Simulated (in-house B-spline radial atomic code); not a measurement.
Radial electron density of Cn, [Rn] 5f14 6d10 7s2. Level of theory: scalar-relativistic (X2C) PBE, spin-polarised, spherical fractional occupations, Fermi nucleus of rms radius 6.07159 fm; calculated with a radial B-spline atomic code at the basis-set limit.

One-electron X2C: radii and densities carry no picture-change correction, so inner-shell <1/r> comes out high (for 1s by about 2 % at Z = 33, 5 % at 54, 10 % at 75, 30 % at 118) and <r> low.

Columns: r (bohr), 4πr²n(r) (electrons per bohr), bar.

```
0.000179    25.87 #####
0.000225    33.02 ######
0.000283    41.46 ########
0.000356    51.39 ##########
0.000447    62.86 ############
0.000563    76.29 ##############
0.000708    91.49 #################
 0.00089    108.4 ####################
 0.00112    126.9 ########################
 0.00141    146.3 ###########################
 0.00177    165.3 ###############################
 0.00223    182.9 ##################################
 0.00281    196.8 #####################################
 0.00353    204.6 ######################################
 0.00444    204.4 ######################################
 0.00559    195.4 #####################################
 0.00703    179.2 ##################################
 0.00884    160.8 ##############################
  0.0111    148.8 ############################
   0.014    152.5 #############################
  0.0176    175.8 #################################
  0.0221    210.1 #######################################
  0.0278    234.6 ############################################
   0.035    228.9 ###########################################
  0.0441    198.8 #####################################
  0.0554    182.3 ##################################
  0.0697    205.4 #######################################
  0.0877    233.5 ############################################
    0.11    211.2 ########################################
   0.139    163.9 ###############################
   0.175    165.8 ###############################
    0.22    181.3 ##################################
   0.276    138.3 ##########################
   0.348    82.61 ###############
   0.437    74.34 ##############
    0.55    72.89 ##############
   0.692    52.33 ##########
   0.871    33.19 ######
     1.1    22.23 ####
    1.38    14.73 ###
    1.73    9.006 ##
    2.18     4.93 #
    2.74    2.307 
    3.45   0.8352 
    4.34   0.2219 
    5.46  0.03991 
    6.87 0.004303 
    8.65 0.0002445
```

On this grid the curve has 4 maxima, near 0.00353, 0.0278, 0.0877, 0.22 bohr.

The 7s down radial function P(r) = rR(r), positive near the nucleus:

```json
{"r (bohr)": "0.000179", "P": "0.03618"}
{"r (bohr)": "0.000283", "P": "0.04571"}
{"r (bohr)": "0.000447", "P": "0.05604"}
{"r (bohr)": "0.000708", "P": "0.06705"}
{"r (bohr)": "0.00112", "P": "0.07776"}
{"r (bohr)": "0.00177", "P": "0.08609"}
{"r (bohr)": "0.00281", "P": "0.08813"}
{"r (bohr)": "0.00444", "P": "0.07739"}
{"r (bohr)": "0.00703", "P": "0.04578"}
{"r (bohr)": "0.0111", "P": "-0.01014"}
{"r (bohr)": "0.0176", "P": "-0.07561"}
{"r (bohr)": "0.0278", "P": "-0.09579"}
{"r (bohr)": "0.0441", "P": "-0.004906"}
{"r (bohr)": "0.0697", "P": "0.126"}
{"r (bohr)": "0.11", "P": "0.0333"}
{"r (bohr)": "0.175", "P": "-0.1787"}
{"r (bohr)": "0.276", "P": "0.08434"}
{"r (bohr)": "0.437", "P": "0.1732"}
{"r (bohr)": "0.692", "P": "-0.3376"}
{"r (bohr)": "1.1", "P": "-0.0008828"}
{"r (bohr)": "1.73", "P": "0.6701"}
{"r (bohr)": "2.74", "P": "0.6201"}
{"r (bohr)": "4.34", "P": "0.2333"}
{"r (bohr)": "6.87", "P": "0.03458"}
```

Cost: the run behind this took 0.93 s of wall time on one thread (processor not recorded).
